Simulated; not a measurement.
Start from `FC#C[TeH]` and change one atom or group to get `FC#[C][GeH3]`.

PBE0-D4/def2-TZVP geometries, multiplicity 1.

Elements past krypton have def2 core potentials. Scalar relativity is left out up to krypton.

| property | `FC#C[TeH]` |
| --- | --- |
| HOMO energy (ωB97M-V/def2-TZVPP) / eV | -8.44 |
| size of the dipole moment (PBE/def2-TZVPP) / D | 0.64 |
| HOMO energy (B3LYP/def2-TZVPP) / eV | -6.18 |
| ideal-gas entropy at 298 K and 1 bar (rigid rotor, harmonic PBE0-D4/def2-TZVP) / J/(mol·K) | 312 |
| HOMO energy (PBE0/def2-TZVPP) / eV | -6.39 |
| HOMO energy (PBE/def2-TZVPP) / eV | -5.32 |

Give the same properties after the change, and the shifts. (Estimate.)

The program gave:
| property | `FC#[C][GeH3]` | shift |
| --- | --- | --- |
| HOMO energy (ωB97M-V/def2-TZVPP) / eV | -10.30 | -1.86 |
| size of the dipole moment (PBE/def2-TZVPP) / D | 0.34 | -0.30 |
| HOMO energy (B3LYP/def2-TZVPP) / eV | -7.82 | -1.64 |
| ideal-gas entropy at 298 K and 1 bar (rigid rotor, harmonic PBE0-D4/def2-TZVP) / J/(mol·K) | 305 | -7 |
| HOMO energy (PBE0/def2-TZVPP) / eV | -8.06 | -1.67 |
| HOMO energy (PBE/def2-TZVPP) / eV | -6.76 | -1.44 |

With PBE0 the HOMO falls by 1.67 eV and the LUMO rises by 1.61 eV, so the gap widens by about 3.28 eV. PBE moves the HOMO by -1.44 eV and ωB97M-V by -1.86 eV. The zero-point energy changes by 45.3 kJ/mol with +6 modes. Dipoles are sizes alone; their direction can turn.

B3LYP here is the variant with VWN-RPA as its local correlation; programs differ in this.

Spin–orbit coupling is left out; it splits and shifts lone-pair levels of the heavy atoms by tenths of an eV.

Positive LUMOs are unbound, so they and the gaps depend on the basis.

Wall times of runs on species here (5 to 7 atoms): PBE0-D4/def2-TZVPP single point (2 runs), 1.8 to 2.2 s each; B97M-V/def2-TZVPP single point (2 runs), 3.7 to 7 s each; wB97M-V/def2-TZVPP single point (2 runs), 5 to 9 s each; PBE0-D4/def2-TZVP relaxation (2 runs), 9 to 23 s each; PBE0-D4/def2-TZVP vibrational analysis (2 runs), 54 to 65 s each. They ran on 2 threads of Arm Neoverse V1 or Intel Xeon 6975P-C. The hosts were shared with other jobs. The program was a development build.
